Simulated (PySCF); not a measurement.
Br2GeH2. Atoms are numbered in the order given.

```xyz
5

Ge     0.0000     0.0000    -0.8839
Br     1.8954     0.0000     0.4529
Br    -1.8954     0.0000     0.4529
H      0.0000    -1.2927    -1.7109
H      0.0000     1.2927    -1.7109
```
Charge 0, spin multiplicity 1.

Coordinates come from a B3LYP-D3(BJ)/def2-SVP optimisation.

Computed with PBE/def2-TZVPD run with PySCF.

ESP charges are fitted to the potential on shells at 1.4 to 2.0 van der Waals radii. Atomic charges (e):

```csv
atom,ESP fit,IAO,meta-Löwdin
Ge1,-0.10,0.55,0.52
Br2,-0.06,-0.22,-0.23
Br3,-0.06,-0.22,-0.23
H4,0.11,-0.05,-0.03
H5,0.11,-0.05,-0.03
```
